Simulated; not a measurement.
Computed with an electronic-structure code on PBE0-D4/def2-TZVP structures; ΔE is electronic, products minus reactants. CBS: MP2 limit from def2 TZ/QZ plus the TZ coupled-cluster correction, frozen cores. This one scheme is used for every species. DFT in def2-TZVPP. Each species was taken in one conformer, which may not be the lowest.

`O=CBCl` + NH₃ → `NBCl` + `C=O`  (ligand exchange at a B–C bond)

```csv
level,ΔE (kJ/mol),difference from CCSD(T)/CBS
LDA (SPW92),-152.8,-7.5
PBE0-D4,-147.7,-2.4
r2SCAN,-147.9,-2.6
r2SCAN0,-151.4,-6.1
BHLYP,-153.5,-8.2
CAM-B3LYP,-153.0,-7.7
MP2/def2-SVP,-164.7,-19.4
MP2/def2-QZVPP,-149.4,-4.1
MP2/CBS(def2),-148.8,-3.5
CCSD/CBS(def2),-146.7,-1.4
CCSD(T)/CBS,-145.3,0
```

Largest T1 diagnostic among the species: 0.016.

Leaving LDA and LC-ωPBE aside and taking each functional with its dispersion term where it has one, the values, not all of them listed here, spread over 11.8 kJ/mol, from BHLYP-D4 to revPBE-D4. LDA lies −9.1 kJ/mol from PBE without D4. From r2SCAN to r2SCAN0 (25 % exact exchange), in def2-TZVPP and without D4, ΔE moves by −3.5 kJ/mol.

CCSD(T)/CBS has its own doubt, a few kJ/mol and more with outer-core shells, so smaller differences from it don't rank the levels.

Wall times of runs on species here (4 to 6 atoms): CCSD(T)/def2-SVP single point (4 runs), 0.3 to 2.4 s each; PBE0-D4/def2-TZVP vibrational analysis (4 runs), 4 to 80 s each. They ran on 2 threads of AMD EPYC 7R13 or Intel Xeon Platinum 8375C (where recorded). Some hosts were shared with other jobs. The program was a development build.
